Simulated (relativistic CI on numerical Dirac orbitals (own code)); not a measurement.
Radial Dirac CI calculation of U⁸⁴⁺.

Command:

```sh
python run_levels.py task.json out
```

Input:

```
atom U  Z=92  charge=84  electrons=8
nucleus A=238  rms_radius_fm=5.8571
hamiltonian dirac-coulomb  breit=on  qed=on  c_scale=1
orbitals kli  potential=per-configuration
slater_scale 0.6
correlation none
mixing on
grid step=0.0125 r_max=2
scf mixing=0.1 start=green max_iterations=150 tolerance=2e-08 node_fill=0.05
configurations
  [He] 2s2 2p4
  [He] 2s 2p5
end
```

Output:

```
SCF 1: [He] 2s2 2p4
 iter      energy (Ha)   residual   last orbital (Ha)
    1    -16181.251000   3.70e+00  -1073.50156
    2    -16183.443326   3.33e+00  -1062.11917
    3    -16192.782026   4.41e-02   -962.73764
    4    -16192.782817   3.56e-02   -962.86641
    5    -16192.783264   4.51e-05   -963.10418
    6    -16192.783263   4.88e-05   -963.10469
    7    -16192.783266   1.08e-07   -963.10539
    8    -16192.783266   4.30e-08   -963.10539
    9    -16192.783266   5.18e-10   -963.10539
SCF 2: [He] 2s 2p5
 iter      energy (Ha)   residual   last orbital (Ha)
    1    -16060.100178   3.76e+00  -1073.50156
    2    -16062.441911   3.39e+00  -1061.91939
    3    -16072.398032   4.50e-02   -960.94524
    4    -16072.399072   3.64e-02   -961.07368
    5    -16072.400436   4.22e-05   -961.29291
    6    -16072.400436   4.50e-05   -961.29346
    7    -16072.400437   2.27e-07   -961.29400
    8    -16072.400437   9.88e-08   -961.29400
    9    -16072.400437   7.23e-10   -961.29400
orbital energies (Ha): 1s -4620.1164  2s -1130.5555  2p1/2 -1111.6727  2p3/2 -963.1054
configuration averages (Ha): Dirac-Coulomb, Breit, QED
  2s2 2p4                     -16192.783266   22.488403   24.247538
  2s 2p5                      -16072.400437   22.841480   22.852983
levels: no., configuration, term, J, E (cm-1), weight
   1 2s2 2p4                3P   2                0.0  0.67
   2 2s2 2p4                1S   0           481858.2  0.66
   3 2s2 2p4                3P   1         31891432.5  1.00
   4 2s2 2p4                1D   2         31922988.4  0.67
   5 2s 2p5                 3P*  2         36657598.8  1.00
   6 2s 2p5                 1P*  1         37256148.3  0.66
   7 2s2 2p4                3P   0         64201193.3  0.66
   8 2s 2p5                 3P*  0         68678644.7  1.00
   9 2s 2p5                 3P*  1         68850271.1  0.66
lowest total energy -16243.240950 Ha
end: converged
```

Against the reference input this run has: Slater scale 0.6, SCF mixing 0.1. The reference run ends at -16243.358386 Ha with Breit and QED terms.
